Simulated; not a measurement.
Input:

Input:
```yaml
crystal:
  periodic: [false, false, false]
  atoms:
    - {symbol: Se, position_ang: [0.18675409, -0.10892670, 0.29877259]}
    - {symbol: F, position_ang: [0.34359092, 1.28005317, -0.63785983]}
    - {symbol: F, position_ang: [-0.95744674, -0.92329429, -0.62791672]}
    - {symbol: H, position_ang: [-0.82493681, 0.49267803, 1.23372097]}
basis:
  gaussian:
    orbitals: def2-TZVPD
hamiltonian:
  xc: {name: BHLYP}
total_charge: 1
output: {forces: true}
```

**Question.** Predict the final energy.

**Answer.** -2601.45881 Eh (BHLYP/def2-TZVPD). The basis has 146 functions.

It need not be the lowest isomer of its formula.
